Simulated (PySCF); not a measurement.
Species: C4H13NSi2.
SMILES: `[SiH3][SiH2]N1CCCC1`

Vertical excitations from PySCF (density fitting, frozen core in the response, grid level 2 and gas phase unless stated; continuum runs use non-equilibrium linear response for the excitations) on a GFN2-xTB geometry. Reference run:

| settings | S1, eV (f) | S2, eV (f) | S3, eV (f) | S4, eV (f) | S5, eV (f) | S6, eV (f) | T1, eV (Tamm–Dancoff) | mean α (au) |
| --- | --- | --- | --- | --- | --- | --- | --- | --- |
| PBE0/def2-SVPD, full TDDFT, 6 singlets | 4.96 (0.002) | 5.68 (0.017) | 6.00 (0.034) | 6.13 (0.010) | 6.67 (0.022) | 6.81 (0.004) | 4.75 | 109.1 |

What do these settings give: LDA/6-31++G**, TDA, 6 singlets?

| settings | S1, eV (f) | S2, eV (f) | S3, eV (f) | S4, eV (f) | S5, eV (f) | S6, eV (f) | T1, eV (Tamm–Dancoff) | mean α (au) |
| --- | --- | --- | --- | --- | --- | --- | --- | --- |
| LDA/6-31++G**, TDA, 6 singlets | 3.97 (0.000) | 4.61 (0.052) | 4.68 (0.020) | 4.84 (0.008) | 5.10 (0.007) | 5.22 (0.025) | 3.84 | 113.6 |

S1 moves by -0.99 eV; functional, basis and response scheme change together, so the shift can't be laid on one. States are counted by energy in each run and needn't keep their character from row to row.

All basis functions are spherical, in the Pople sets too.

Give the leading configurations of S1 (H = HOMO, L = LUMO) and the HOMO–LUMO gap of each run.

```csv
settings,S1 configurations (weight),S1 (eV),orbital gap (eV),S1 − gap (eV)
"PBE0/def2-SVPD, full TDDFT, 6 singlets",H→L 0.99,4.96,6.24,-1.28
"LDA/6-31++G**, TDA, 6 singlets",H→L 0.99,3.97,3.90,+0.07
```

One conformer stands for the species.

Time and hardware: of two timed runs behind this (inputs of 20 atoms), the shorter needed 29 s of wall time and the longer 37 s, on one thread of Arm Neoverse V2. For example: TDDFT PBE0/def2-SVPD, 37 s. The hosts were shared with other jobs.
